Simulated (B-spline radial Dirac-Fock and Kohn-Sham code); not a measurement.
# Muonic X-ray lines of ²¹⁰Ra

Nucleus: ²¹⁰Ra, Fermi distribution (skin thickness 2.3 fm), rms radius 5.5917 fm (measured, Angeli and Marinova 2013).

Calculated with a radial B-spline solver, using the Dirac equation of a negative muon with reduced mass in the field of a spherical finite nucleus, with the Uehling potential to all orders; nuclear polarisation, deformation, hyperfine structure, self-energy, higher-order vacuum polarisation, relativistic recoil and electron screening are left out. For strongly deformed nuclei the low levels mix with nuclear rotations, which this model lacks.

| transition | energy (keV) | point nucleus, no QED (keV) |
| --- | --- | --- |
| 2p3/2 → 1s1/2 | 6377 | 19060 |
| 2p1/2 → 1s1/2 | 6159 | 18300 |
| 3p3/2 → 1s1/2 | 9265 | 22140 |
| 3d5/2 → 2p3/2 | 2829 | 3144 |
| 3d3/2 → 2p1/2 | 2991 | 3847 |
| 4f7/2 → 3d5/2 | 1082 | 1078 |
| 4f5/2 → 3d3/2 | 1126 | 1126 |
| 5g9/2 → 4f7/2 | 497.7 | 495.2 |
| 6h11/2 → 5g9/2 | 269.0 | 268.0 |

The 2p fine-structure splitting is 217.8 keV, and 2s lies 1447 keV above 2p1/2.
